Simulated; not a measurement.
The numbers below are computed, except where a source is named.
Question: Coulomb parameter of the 5d shell of the iridium ion Ir2+ in the model configuration [Xe] 4f14 5d6 6p1, as a second difference U = [E(n + 0.25) + E(n - 0.25) - 2 E(n)] / (0.25)^2 with all orbitals relaxed. "Bare": the charge of the atom changes with n. "Screened": the 6p shell takes up the change at fixed total charge, which measures U(5d,5d) + U(6p,6p) - 2 U(5d,6p). Level of theory: scalar-relativistic Kohn-Sham, r2SCAN, spin-unpolarised, spherical densities, finite nucleus; meta-GGA in the generalised Kohn-Sham scheme; Fermi nuclear charge, rms radius 5.4032 fm (a radial shooting solver on a logarithmic mesh with Libxc functionals). Estimate both.

Answer: U(bare) = 12.081 eV, U(screened by 6p) = 2.082 eV, against the Slater integral F0(5d,5d) = 15.773 eV with frozen orbitals.

Cost: 5 timed runs behind this took 0.1 to 0.11 s of wall time each (median 0.1 s), on one thread (processor not recorded).
